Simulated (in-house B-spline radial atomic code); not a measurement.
The outermost shell (largest non-relativistic mean radius) with and without relativity; Dirac values are averaged over j. Computed with an all-electron radial atomic-structure program (B-spline basis): non-relativistic Hartree-Fock and Dirac-Hartree-Fock, averages of the configuration (point nuclei without relativity, finite nuclei with it).

| ion | configuration | outermost shell | radius non-relativistic (bohr) | radius Dirac (bohr) | radius change (%) | level non-relativistic (eV) | level Dirac (eV) | spin-orbit splitting (eV) |
| --- | --- | --- | --- | --- | --- | --- | --- | --- |
| N | [He] 2s2 2p3 | 2p | 1.4466 | 1.4467 | 0.0037859 | -13.841 | -13.835 | 0.018983 |
| Al | [Ne] 3s2 3p1 | 3p | 3.4339 | 3.436 | 0.061554 | -5.713 | -5.7031 | 0.014586 |
| Cl | [Ne] 3s2 3p5 | ? | ? | ? | ? | ? | ? | ? |
| Cr | [Ar] 3d5 4s1 | ? | ? | ? | ? | ? | ? | ? |
| Tc | [Kr] 4d5 5s2 | 5s | 3.6498 | 3.5308 | -3.2606 | -6.394 | -6.6786 | - |
| Cn | [Rn] 5f14 6d10 7s2 | 7s | 3.6437 | 2.4988 | -31.421 | -6.481 | -12.276 | - |

(1) Fill in the row of Cl.

(2) Fill in the row of Cr.

Results:

(1) outermost shell: 3p; radius non-relativistic (bohr): 1.842; radius Dirac (bohr): 1.8415; radius change (%): -0.030546; level non-relativistic (eV): -13.780; level Dirac (eV): -13.763; spin-orbit splitting (eV): 0.14123.

(2) outermost shell: 4s; radius non-relativistic (bohr): 3.8431; radius Dirac (bohr): 3.7938; radius change (%): -1.2821; level non-relativistic (eV): -5.647; level Dirac (eV): -5.7391.

Run times: 12 timed runs behind this needed 0.03 to 2.6 s of wall time each (median 0.55 s), on one thread (processor not recorded).
